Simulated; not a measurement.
Cf, configuration [Rn] 5f9 6d1 7s1 7p1 (not the ground configuration).

All-electron calculation, Dirac Kohn-Sham, LDA (Slater exchange, Perdew-Wang correlation), spin-unpolarised, spherical densities, finite nucleus; open shells fill j = l - 1/2 first; Fermi nuclear charge, rms radius 5.84 fm (estimated from 0.836 A^(1/3) + 0.57 fm). Program: a radial shooting solver on a logarithmic mesh with Libxc functionals.

Energy parts (Ry):
part                        energy
total                  -66118.6409
kinetic                 83891.0748
electron-nucleus      -173382.6013
Hartree                 24418.3695
exchange-correlation    -1045.4839

Orbitals (lengths in bohr, moments of r in powers of bohr; r(max) is where P^2 peaks):
| orbital | occ. | eigenvalue (Ry) | r(max) | <1/r> |
|---|---|---|---|---|
| 1s1/2 | 2 | -9923.440 | 0.007220 | 137.6 |
| 2s1/2 | 2 | -1899.748 | 0.04401 | 35.34 |
| 2p1/2 | 2 | -1839.086 | 0.03076 | 35.39 |
| 2p3/2 | 4 | -1452.463 | 0.04051 | 24.52 |
| 3s1/2 | 2 | -489.3451 | 0.1247 | 12.76 |
| 3p1/2 | 2 | -460.9583 | 0.1148 | 12.69 |
| 3p3/2 | 4 | -370.4201 | 0.1340 | 9.804 |
| 3d3/2 | 4 | -325.2595 | 0.1025 | 9.712 |
| 3d5/2 | 6 | -307.5805 | 0.1075 | 9.170 |
| 4s1/2 | 2 | -129.3340 | 0.2765 | 5.479 |
| 4p1/2 | 2 | -116.1653 | 0.2716 | 5.377 |
| 4p3/2 | 4 | -91.79626 | 0.3083 | 4.383 |
| 4d3/2 | 4 | -70.82700 | 0.2950 | 4.212 |
| 4d5/2 | 6 | -66.45166 | 0.3052 | 4.020 |
| 4f5/2 | 6 | -38.79839 | 0.2554 | 3.778 |
| 4f7/2 | 8 | -37.59892 | 0.2598 | 3.706 |
| 5s1/2 | 2 | -29.78787 | 0.5645 | 2.483 |
| 5p1/2 | 2 | -24.39457 | 0.5766 | 2.373 |
| 5p3/2 | 4 | -18.15649 | 0.6503 | 1.994 |
| 5d3/2 | 4 | -10.22370 | 0.6911 | 1.775 |
| 5d5/2 | 6 | -9.29479 | 0.7145 | 1.699 |
| 5f5/2 | 6 | -0.72792 | 0.8593 | 1.182 |
| 5f7/2 | 3 | -0.60230 | 0.8771 | 1.145 |
| 6s1/2 | 2 | -4.44856 | 1.184 | 1.040 |
| 6p1/2 | 2 | -2.83502 | 1.282 | 0.9246 |
| 6p3/2 | 4 | -1.83782 | 1.492 | 0.7581 |
| 6d3/2 | 1 | -0.22916 | 2.106 | 0.4509 |
| 6d5/2 | 0 | -0.18175 | 2.254 | 0.4134 |
| 7s1/2 | 1 | -0.40134 | 3.093 | 0.3449 |
| 7p1/2 | 1 | -0.16538 | 3.974 | 0.2574 |
| 7p3/2 | 0 | -0.10613 | 4.852 | 0.2107 |

The highest occupied level is 7p1/2 at -2.250 eV. The configuration is held as typed, so some empty levels lie below it. Summed over all electrons, <r^2> = 103.1 bohr^2, which gives a Langevin (diamagnetic) susceptibility term of -81.7 x 10^-6 cm^3/mol.

Cost: the calculation behind this took 0.3 s (wall time) on one thread (processor not recorded).
